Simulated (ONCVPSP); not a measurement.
## Plane-wave convergence, ONCV potential for Co

Co, optimised norm-conserving Vanderbilt (ONCV), made with ONCVPSP 4.0.1 (LDA (Perdew-Zunger), scalar-relativistic). Core [Ne], reference 3s2 3p6 3d7 4s2. Waves: 3s+4s: rc 1.10 bohr, ncon 4, nbas 7, qcut 10.7 1/bohr, 2 projectors; 3p: rc 0.90 bohr, ncon 4, nbas 8, qcut 9.1 1/bohr, 2 projectors, debl 3.3 Ha; 3d: rc 1.35 bohr, ncon 4, nbas 8, qcut 11.5 1/bohr, 3 projectors, debl 2.1 Ha. Local part: polynomial inside 0.70 bohr (lpopt 3, dvloc0 4 Ha). Core correction: Teter function, fcfact 3.25, rcfact 1.05.

Question: For each optimised wave give the share of its norm inside rc, the residual kinetic energy above qcut (Ha) and the cutoffs (Ha) for errors of 10, 1, 0.1 and 0.01 mHa per electron.

Answer:

```json
{"wave": "3s", "norm inside rc": "0.870", "residual KE": "1.2e-05", "10 mHa": "34.3", "1 mHa": "43.9", "0.1 mHa": "51.3", "0.01 mHa": "59.9"}
{"wave": "4s", "norm inside rc": "0.030", "residual KE": "4.5e-06", "10 mHa": "22.2", "1 mHa": "37.0", "0.1 mHa": "46.9", "0.01 mHa": "54.7"}
{"wave": "3p", "norm inside rc": "0.652", "residual KE": "2.2e-04", "10 mHa": "28.0", "1 mHa": "35.0", "0.1 mHa": "97.2", "0.01 mHa": "247.5"}
{"wave": "p projector 2", "norm inside rc": "0.028", "residual KE": "2.7e-05", "10 mHa": "20.7", "1 mHa": "29.1", "0.1 mHa": "36.1", "0.01 mHa": "65.3"}
{"wave": "3d", "norm inside rc": "0.753", "residual KE": "6.0e-06", "10 mHa": "45.0", "1 mHa": "52.9", "0.1 mHa": "59.1", "0.01 mHa": "64.8"}
{"wave": "d projector 2", "norm inside rc": "0.070", "residual KE": "1.3e-05", "10 mHa": "42.5", "1 mHa": "52.5", "0.1 mHa": "60.2", "0.01 mHa": "68.8"}
{"wave": "d projector 3", "norm inside rc": "0.081", "residual KE": "6.5e-05", "10 mHa": "47.0", "1 mHa": "57.0", "0.1 mHa": "64.7", "0.01 mHa": "87.9"}
```

The occupied waves need 53 Ha and 97 Ha for 1 and 0.1 mHa.

Cost: the ONCVPSP run behind this needed 6.6 s of wall time on one thread (processor not recorded).
